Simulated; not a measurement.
Species: Mt III. Configuration: [Rn] 5f14 6d(3/2: 4, 5/2: 0) 7s2 7p(1/2: 1, 3/2: 0) (not the ground configuration).

Calculated with a radial shooting solver on a logarithmic mesh with Libxc functionals: Dirac Kohn-Sham, relativistic LDA (MacDonald-Vosko exchange, VWN5 correlation), spin-unpolarised, spherical densities, finite nucleus; Fermi nuclear charge, rms radius 6.02 fm (estimated from 0.836 A^(1/3) + 0.57 fm).

Energy parts (hartree):
part                        energy
total                  -43795.2459
kinetic                 60286.9614
electron-nucleus      -119276.4014
Hartree                 15703.0293
exchange-correlation     -508.8353

Orbitals (lengths in bohr, moments of r in powers of bohr; r(max) is where P^2 peaks):
| orbital | occ. | eigenvalue (hartree) | <r> | r(max) | small-component weight |
|---|---|---|---|---|---|
| 1s1/2 | 2 | -6476.075 | 0.01041 | 0.005724 | 1.90e-01 |
| 2s1/2 | 2 | -1299.415 | 0.04271 | 0.03675 | 4.67e-02 |
| 2p1/2 | 2 | -1264.164 | 0.03345 | 0.02446 | 4.71e-02 |
| 2p3/2 | 4 | -929.1655 | 0.04621 | 0.03586 | 3.64e-02 |
| 3s1/2 | 2 | -346.2073 | 0.1126 | 0.1052 | 1.64e-02 |
| 3p1/2 | 2 | -329.2445 | 0.1044 | 0.09598 | 1.64e-02 |
| 3p3/2 | 4 | -248.6264 | 0.1271 | 0.1182 | 1.32e-02 |
| 3d3/2 | 4 | -222.2095 | 0.1084 | 0.08942 | 1.32e-02 |
| 3d5/2 | 6 | -207.8332 | 0.1147 | 0.09494 | 1.25e-02 |
| 4s1/2 | 2 | -97.75216 | 0.2417 | 0.2329 | 6.34e-03 |
| 4p1/2 | 2 | -89.54347 | 0.2374 | 0.2271 | 6.26e-03 |
| 4p3/2 | 4 | -66.80488 | 0.2794 | 0.2681 | 5.01e-03 |
| 4d3/2 | 4 | -54.01660 | 0.2709 | 0.2538 | 4.80e-03 |
| 4d5/2 | 6 | -50.20775 | 0.2823 | 0.2646 | 4.53e-03 |
| 4f5/2 | 6 | -33.29532 | 0.2617 | 0.2168 | 4.19e-03 |
| 4f7/2 | 8 | -32.18254 | 0.2671 | 0.2214 | 4.08e-03 |
| 5s1/2 | 2 | -25.14310 | 0.4806 | 0.4654 | 2.36e-03 |
| 5p1/2 | 2 | -21.53258 | 0.4897 | 0.4705 | 2.26e-03 |
| 5p3/2 | 4 | -15.13997 | 0.5742 | 0.5487 | 1.75e-03 |
| 5d3/2 | 4 | -9.88028 | 0.6114 | 0.5695 | 1.52e-03 |
| 5d5/2 | 6 | -8.95498 | 0.6378 | 0.5924 | 1.41e-03 |
| 6s1/2 | 2 | -4.95692 | 1.004 | 0.9375 | 6.59e-04 |
| 6p1/2 | 2 | -3.71709 | 1.079 | 0.9903 | 5.68e-04 |
| 5f5/2 | 6 | -2.82592 | 0.7660 | 0.6493 | 9.72e-04 |
| 5f7/2 | 8 | -2.64460 | 0.7852 | 0.6627 | 9.31e-04 |
| 6p3/2 | 4 | -2.48017 | 1.312 | 1.187 | 3.89e-04 |
| 6d3/2 | 4 | -1.08383 | 1.708 | 1.444 | 2.23e-04 |
| 7s1/2 | 2 | -0.99191 | 2.370 | 2.138 | 1.21e-04 |
| 6d5/2 | 0 | -0.98228 | 1.811 | 1.524 | 1.98e-04 |
| 7p1/2 | 1 | -0.70949 | 2.748 | 2.444 | 8.88e-05 |
| 7p3/2 | 0 | -0.54721 | 3.311 | 2.979 | 6.28e-05 |

The highest occupied level is 7p1/2 at -19.306 eV. The configuration is held as typed, so some empty levels lie below it. The electron density at the nucleus is 2.615e+07 e/bohr^3.

Time and hardware: the run behind this took 0.16 s on one thread (processor not recorded).
